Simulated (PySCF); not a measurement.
CCl$_{3}$, charge -1, singlet, at a GFN2-xTB geometry. Base run: PySCF with M062X/6-31G, TDA.

The PySCF input:
```python
from pyscf import gto, scf, dft, tdscf

mol = gto.M(
    atom='''
C    -0.011093   -0.010052    0.658198
Cl    0.000761    1.668324   -0.051984
Cl    1.445327   -0.832289   -0.065826
Cl   -1.442173   -0.832488   -0.114495
''',
    basis='6-31g',
    charge=-1,
    spin=0,
    verbose=4,
)

mf = dft.RKS(mol)
mf.xc = 'm062x'
mf.kernel()
td = mf.TDA()
td.nstates = 5
td.kernel()
td.analyze()
```

Variants of this job, named by their change:

```tsv
change	first excitation (eV)	oscillator strength of the first	second (eV)	core-seconds (rough)
base	3.22	0.016	5.62	20
functional = pbe	3.14	0.018	5.71	6
response = full linear response	3.11	0.012	5.34	50
functional = pbe0	3.35	0.018	5.89	8
functional = hf	4.27	0.016	6.21	0.9
states = triplets	2.50	-	3.77	20
functional = bhandhlyp	3.57	0.016	5.93	8
nstates = 2	3.22	0.016	5.62	20
conv_tol = 1e-3	3.22	0.016	5.62	10
functional = lc_wpbe	3.43	0.013	5.97	20
nstates = 10	3.22	0.016	5.62	40
```

An iterative solver can miss low states, so a row lists the states that it found.
